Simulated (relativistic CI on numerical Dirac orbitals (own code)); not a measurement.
Radial parameters of Cf XXIX

Calculated at this level of theory: Dirac-Coulomb-Breit CI, orbitals from a KLI potential per configuration, model QED, unscaled Slater integrals (own radial code, finite nucleus).

Slater integrals F^k, G^k are unscaled and averaged over j, outside the closed core [Kr] 4d10 4f14; ζ comes from projecting the Hamiltonian with its Breit term on Σ l·s of the shell.

- 5s2 5p6 5d2: F^2(5d,5d) = 155550, F^4(5d,5d) = 107770, ζ(5d) = 55027 cm⁻¹; <r>(5d) = 0.6703, <r^2>(5d) = 0.5047 (bohr units).
- 5s2 5p6 5d 5f: ζ(5d) = 55208, F^2(5d,5f) = 146190, F^4(5d,5f) = 100090, G^1(5d,5f) = 181040, G^3(5d,5f) = 116470, G^5(5d,5f) = 85312, ζ(5f) = 8976.1 cm⁻¹; <r>(5d) = 0.6703, <r^2>(5d) = 0.5047, <r>(5f) = 0.7263, <r^2>(5f) = 0.5977 (bohr units).
- 5s2 5p5 5d3: ζ(5p) = 534210, F^2(5d,5d) = 155630, F^4(5d,5d) = 107830, F^2(5p,5d) = 160760, G^1(5p,5d) = 199230, G^3(5p,5d) = 127470, ζ(5d) = 55241 cm⁻¹; <r>(5p) = 0.6132, <r^2>(5p) = 0.421, <r>(5d) = 0.6698, <r^2>(5d) = 0.5041 (bohr units).

Problem. Give the Racah parameters of the d shell in 5s2 5p6 5d2.

Solution. B = F²/49 − 5F⁴/441 = 1952 cm⁻¹ and C = 35F⁴/441 = 8553 cm⁻¹.

Averages of the first 10 configurations, taken without configuration mixing, which lowers the lowest level and can move excited configurations by several eV; other configurations of the list can lie among them:

```
 Configuration  Parity  States  Average energy above the lowest level (eV)
   5s2 5p6 5d2    even      45                                        24.2
 5s2 5p6 5d 5f     odd     140                                       185.9
   5s2 5p5 5d3     odd     720                                       190.8
 5s2 5p6 5d 6s    even      20                                       201.1
 5s2 5p6 5d 5g    even     180                                       327.6
    5s 5p6 5d3    even     240                                       343.6
5s2 5p5 5d2 5f    even    3780                                       351.0
 5s2 5p6 5d 6p     odd      60                                       265.4
 5s2 5p6 5f 6s     odd      28                                       364.1
5s2 5p5 5d2 5g     odd    4860                                       493.1
```

Cost: the calculation behind this took 1.3 s on one thread of Intel Xeon 6975P-C (Granite Rapids). The host was shared with other jobs, which can slow a run.
